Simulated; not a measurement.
The structure below was handed to an optimiser as a first guess. H6S2Si2 (intended: SMILES S[SiH2][SiH2]S), every atom displaced at random, sigma 0.30 A.

```xyz
10

S      2.5159     0.0277    -0.2749
Si     1.0106     0.0082     0.8358
Si    -1.0959    -0.6526    -0.5385
S     -1.6933     1.2915    -1.0203
H      1.3871     1.9396    -0.6808
H      0.7561     0.0161     2.3339
H      1.2936    -2.2373     1.2315
H     -2.0649    -1.0561     0.0201
H     -0.8958    -1.2797    -2.2108
H     -1.2135     1.9426     0.3041
```
Charge 0, spin multiplicity 1.

Calculation: PBE0/def2-TZVP, restricted.

After 18 energy evaluations the energy has fallen by 896.1 kJ/mol and the intended bonds are there. Against the start: Newly counted as bonds: S1–H5 (2.26 → 1.35 Å), Si2–H7 (2.30 → 1.49 Å), Si3–H9 (1.80 → 1.48 Å). The end point (C1): minimum.

Final geometry:
Distances (Å): S1–Si2 2.139, S1–H5 1.347, Si2–Si3 2.342, Si2–H6 1.490, Si2–H7 1.486, Si3–S4 2.151, Si3–H8 1.489, Si3–H9 1.484, S4–H10 1.344; angles (°): Si2–S1–H5 93.4, S1–Si2–Si3 107.9, S1–Si2–H6 112.2, S1–Si2–H7 106.2, Si3–Si2–H6 109.4, Si3–Si2–H7 112.9, H6–Si2–H7 108.2, Si2–Si3–S4 108.6, Si2–Si3–H8 112.5, Si2–Si3–H9 111.0, S4–Si3–H8 110.8, S4–Si3–H9 104.1, H8–Si3–H9 109.5, Si3–S4–H10 94.9.

Bonds are judged by distance (1.2 times the sum of covalent radii, 1.32 for bridging hydrogen, 1.5 where pieces are held stiffly; atoms across a flat four-ring of two O, N, S or halogen bridges, and doubly bridged s-block atoms, are not joined).

The first relaxation and Hessian took very roughly 13 core-minutes.
